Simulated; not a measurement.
The program was given this input:
Input:
```yaml
crystal:
  periodic: [false, false, false]
  atoms:
    - {symbol: O, position_ang: [1.21306943, -0.14410509, -0.06170642]}
    - {symbol: C, position_ang: [0.10887143, -0.00061822, -0.02177577]}
    - {symbol: O, position_ang: [-1.06740096, 0.07785148, 0.11883730]}
    - {symbol: H, position_ang: [-1.81857638, 0.53373819, -0.32639241]}
basis:
  gaussian:
    orbitals: def2-TZVP
total_charge: 1
magnetization: {spin_polarized: false}
correlation: {method: ccsd_t}
```

**Question.** Predict the T1 diagnostic from CCSD(T)/def2-TZVP run with an electronic-structure code.

**Answer.** 0.017

**Question.** Estimate the number of basis functions that CCSD(T)/def2-TZVP returns for this input.

**Answer.** 99

**Question.** Give the coupled-cluster correlation energy (without the perturbative part) at the level CCSD(T)/def2-TZVP.

**Answer.** -0.5846 Eh

**Question.** Predict the total energy from CCSD(T)/def2-TZVP.

**Answer.** -188.540671 Ha
